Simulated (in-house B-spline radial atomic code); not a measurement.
Ionising Fr3+ with different functionals

Computed with an all-electron radial atomic-structure program (B-spline basis): four-component Dirac-Coulomb Hamiltonian, Fermi nucleus of rms radius 5.6951 fm, spin-restricted, spherical fractional occupations for the functionals, and exact exchange of hybrids averaged over the configuration. The ionisation energy is the difference of two self-consistent energies, [Xe] 4f14 5d10 6s2 6p4 → [Xe] 4f14 5d10 6s2 6p3, without Breit or QED terms; ε is the level of the shell that loses the electron (mean over j). The electron is taken from both j subshells in proportion to 2j + 1, so the result is a j average, not the step between ground levels.

```csv
method,rung,ΔSCF (eV),-ε(6p) (eV)
PBE0,global hybrid,42.46,38.64
B97-1,global hybrid,42.35,38.31
HSE06,range-separated hybrid,42.42,38.19
CAM-B3LYP,range-separated hybrid,42.51,40.09
```

(1) Among the functionals, which spreads more, the ΔSCF values or the orbital energies?

(2) How do they compare with the NIST value?

Results:

(1) The orbital energies: ΔSCF values span about 0.15 eV and the orbital energies 1.91 eV; here energy differences depend much less on the functional than eigenvalues do.

(2) NIST lists 39 eV ± 1.7 (tabulated theory, ground level to ground level). Errors run from +3.25 to +3.41 eV. The correlated functionals all miss on the same side by more than they spread, so the cause is common to them (Breit-QED terms, spin polarisation, the choice among j levels, multiplet and fine-structure energies, or a listed next ion that isn't the cheapest removal here) and closeness doesn't rank the functionals.

Timing: 4 timed runs behind this needed 3.1 to 11 s of wall time each, on one thread (processor not recorded).
